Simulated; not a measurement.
RuCp(CO)2(PH2) (C7H7O2PRu). The state is a singlet with charge 0. Geometry PBE-D4/def2-SVP, basis def2-TZVP.

| run | HOMO (eV) | LUMO (eV) |
| --- | --- | --- |
| A | -5.53 | -1.86 |
| B | -6.47 | -0.96 |
| C | -5.95 | -1.42 |
| D | -5.35 | -2.01 |
| E | -6.34 | -1.04 |

In the def2 sets Ru takes a core potential; there is no spin–orbit coupling. HSE06 is defined as in plane-wave codes, on full-range PBE exchange.

Question: The runs used HSE06, PBE, PBE0, r2SCAN, r2SCAN0. Estimate which is which.

Answer: A r2SCAN (0 % exact exchange); B r2SCAN0 (25 % exact exchange); C HSE06 (range-separated); D PBE (0 % exact exchange); E PBE0 (25 % exact exchange). Exact exchange lowers occupied and raises empty levels; among semilocal functionals meta-GGAs tend to open the gap a little, and such runs are hard to tell apart. The gap grows from 3.34 eV (PBE) to 5.51 eV (r2SCAN0).

Time and hardware: 5 timed runs behind this (inputs of 18 atoms) took 13 to 30 s of wall time each (median 23 s), on 4 threads of AMD EPYC 7R43. Among them: PBE-D4/def2-TZVP single point, 13 s. The hosts were shared with other jobs. The program was a development build.
